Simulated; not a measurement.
Lv, configuration [Rn] 5f14 6d10 7s2 7p4 (a chosen configuration; the ground configuration is not known). Calculated with a radial shooting solver on a logarithmic mesh with Libxc functionals: scalar-relativistic Kohn-Sham, PBE, spin-polarised, spherical densities, point nucleus; open shells are filled with parallel spins first (spin-orbit coupling, left out, can overturn this in heavy ions).

Unscreened Slater integrals over Kohn-Sham orbitals (hartree). They are taken over the spin-up orbitals.

integral      value
F0(7p,7p)   0.29893
F2(7p,7p)   0.16111
F0(7p,7s)   0.35046
G1(7p,7s)   0.15966
F0(7p,6d)   0.36907
F2(7p,6d)   0.12180
G1(7p,6d)  0.050061
G3(7p,6d)  0.040727
F0(7s,7s)   0.46281
F0(7s,6d)   0.52198
G2(7s,6d)   0.17702
F0(6d,6d)   0.63922
F2(6d,6d)   0.34328
F4(6d,6d)   0.23246

Derived for the open shells (J is the average intra-shell exchange parameter used in DFT+U). 7p: J = F2/5 = 0.03222 hartree.

The calculation behind this needed 0.55 s on one thread of Arm Neoverse N1. The host was shared with other jobs, which can slow a run.
